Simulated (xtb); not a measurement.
xtb input:

```bash
xtb mol.xyz --gfn 2 --sp --chrg -1 --uhf 0
```
mol.xyz:
```
4

F     -0.67566523    -0.86675447    -1.05113861
C     -0.53150033    -0.06471911    -0.00882361
F     -0.72804288    -0.73213894     1.11651482
Cl     0.93072794     0.86931502    -0.03149672
```

What final total energy does it print?

-16.30857 Eh (GFN2-xTB).

This state (charge -1, singlet) is run at the relaxed geometry of the species with charge 0 and multiplicity 2.
